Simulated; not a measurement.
Ionisation ladder of californium, from Cf44+ to Cf65+. Each ion is in the ground configuration listed by NIST, and IE = E(next ion) - E(this ion). All-electron calculation, non-relativistic Kohn-Sham, PBE, spin-polarised, spherical densities, point nucleus; open shells are filled with parallel spins first (spin-orbit coupling, left out, can overturn this in heavy ions); relativity is left out, which matters for an element this heavy. Program: a radial shooting solver on a logarithmic mesh with Libxc functionals.

species	configuration	IE, Delta-SCF (eV)	<r> HOMO (bohr)	IE, NIST (eV)	kind	error (eV)
Cf44+	[Kr] 4d10 4f8	2221.2	0.284	2130	theory	+91.2
Cf45+	[Kr] 4d10 4f7	2317.4	0.281	2220	theory	+97.4
Cf46+	[Kr] 4d10 4f6	2396.7	0.278	2320	theory	+76.7
Cf47+	[Kr] 4d10 4f5	2476.8	0.276	2410	theory	+66.8
Cf48+	[Kr] 4d10 4f4	2557.8	0.274	2490	theory	+67.8
Cf49+	[Kr] 4d10 4f3	2639.7	0.272	2580	theory	+59.7
Cf50+	[Kr] 4d10 4f2	2722.4	0.270	2670	theory	+52.4
Cf51+	[Kr] 4d10 4f1	2805.8	0.268	2750	theory	+55.8
Cf52+	[Kr] 4d10	3199.5	0.294	3186	theory	+13.5
Cf53+	[Kr] 4d9	3275.7	0.293	3261	theory	+14.7
Cf54+	[Kr] 4d8	3352.3	0.292	3340	theory	+12.3
Cf55+	[Kr] 4d7	3429.2	0.290	3424	theory	+5.2
Cf56+	[Kr] 4d6	3506.2	0.289	3503	theory	+3.2
Cf57+	[Kr] 4d5	3603.6	0.287	3581	theory	+22.6
Cf58+	[Kr] 4d4	3682.9	0.286	3747	theory	-64.1
Cf59+	[Kr] 4d3	3762.5	0.284	3828	theory	-65.5
Cf60+	[Kr] 4d2	3842.3	0.283	3915	theory	-72.7
Cf61+	[Kr] 4d1	3922.3	0.282	3998	theory	-75.7
Cf62+	[Kr]	4229.7	0.295	4329	theory	-99.3
Cf63+	[Ar] 3d10 4s2 4p5	4304.8	0.294	4407	theory	-102.2
Cf64+	[Ar] 3d10 4s2 4p4	4379.1	0.292	4494	theory	-114.9
Cf65+	[Ar] 3d10 4s2 4p3	4475.2	0.291	4570	theory	-94.8

Reference values: NIST Atomic Spectra Database (exp. = measured, semi-emp. = semi-empirical, theory = theoretical value adopted there). The ionisation energy per charge of the ion left behind rises most, in proportion, at Cf52+ ([Kr] 4d10), from 53.958 to 60.367 eV. Relativity is left out here, which matters for elements this heavy. Open shells are spherical and high-spin; term and fine-structure splittings are not resolved.

Timing: 23 timed runs behind this took 0.13 to 0.18 s of wall time each (median 0.16 s), on one thread (processor not recorded).
